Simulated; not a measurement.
Results of a calculation; reference values are marked as such.
Correlation energies from several functionals, in hartree. Species: Cn [Rn] 5f14 6d10 7s2; Sr [Kr] 5s2; Ir4+ [Xe] 4f14 5d5; Al2+ [Ne] 3s1; Te+ [Kr] 4d10 5s2 5p3. Code: a radial shooting solver on a logarithmic mesh with Libxc functionals. Model: non-relativistic Kohn-Sham, exchange-only LDA, spin-polarised, spherical densities, point nucleus. Every spin shell is full or empty, so the densities are truly spherical. Functionals are evaluated on that one density, not self-consistently.

| functional | Cn | Sr | Ir4+ | Al2+ | Te+ |
|---|---|---|---|---|---|
| PW92 | -12.201 | -3.4387 | -7.7134 | -0.87597 | -4.8937 |
| VWN5 | -12.248 | -3.4538 | -7.7459 | -0.88048 | -4.9155 |
| PBE | -7.4162 | -1.8453 | -4.5008 | -0.39128 | -2.7314 |
| PBEsol | -8.2389 | -2.1108 | -5.0417 | -0.46330 | -3.0917 |
| P86 | -8.2904 | -2.1092 | -5.0533 | -0.43992 | -3.0982 |
| PW91 | -7.9206 | -2.0024 | -4.8380 | -0.43332 | -2.9527 |
| OP (B88) | -6.1727 | -1.7648 | -3.9037 | -0.43103 | -2.5013 |
| revTPSS | -7.4633 | -1.8796 | -4.5317 | -0.40267 | -2.7644 |
| Tao-Mo | -7.2878 | -1.7653 | -4.3980 | -0.35349 | -2.6387 |

Run times: 5 timed runs behind this took 0.16 to 0.53 s of wall time each (median 0.32 s), on one thread of Arm Neoverse N1. The hosts were shared, so the times are rough.
